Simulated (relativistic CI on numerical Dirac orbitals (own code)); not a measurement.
Radial parameters of Cm XXXIII

Calculated at this level of theory: Dirac-Coulomb-Breit CI, separate exchange-only KLI orbitals for each configuration, model QED (radiative potential, 1s self-energy scaled to tabulated hydrogen-like ionisation energies), unscaled Slater integrals (own radial code, finite nucleus).

Slater integrals F^k, G^k are unscaled and averaged over j, outside the closed core [Kr] 4d10; ζ comes from projecting the Hamiltonian with its Breit term on Σ l·s of the shell.

- 4f14.5s2.5p2: F^2(5p,5p) = 169950, ζ(5p) = 505380 cm⁻¹; <r>(5p) = 0.6159, <r^2>(5p) = 0.4246 (bohr units).
- 4f14.5s.5p3: F^2(5p,5p) = 169990, G^1(5s,5p) = 217310, ζ(5p) = 503870 cm⁻¹; <r>(5s) = 0.5698, <r^2>(5s) = 0.362, <r>(5p) = 0.6157, <r^2>(5p) = 0.4244 (bohr units).
- 4f14.5s2.5p.5d: ζ(5p) = 506360, F^2(5p,5d) = 160890, G^1(5p,5d) = 200110, G^3(5p,5d) = 128100, ζ(5d) = 54771 cm⁻¹; <r>(5p) = 0.6159, <r^2>(5p) = 0.4246, <r>(5d) = 0.6648, <r^2>(5d) = 0.4968 (bohr units).

Averages of the first 10 configurations, taken without configuration mixing, which lowers the lowest level and can move excited configurations by several eV; other configurations of the list can lie among them:

| Configuration | Parity | States | Average energy above the lowest level (eV) |
| --- | --- | --- | --- |
| 4f14.5s2.5p2 | even | 15 | 125.2 |
| 4f14.5s.5p3 | odd | 40 | 264.5 |
| 4f14.5s2.5p.5d | odd | 60 | 287.8 |
| 4f14.5p4 | even | 15 | 411.4 |
| 4f14.5s2.5d2 | even | 45 | 452.7 |
| 4f14.5s.5p2.5d | even | 300 | 424.0 |
| 4f14.5s2.5p.5f | even | 84 | 442.3 |
| 4f14.5p2.5d2 | even | 675 | 726.4 |
| 4f14.5s2.5p.5g | odd | 108 | 576.7 |
| 4f14.5s.5p2.5f | odd | 420 | 578.9 |

Run time: the calculation behind this took 2.1 s on one thread (processor not recorded).
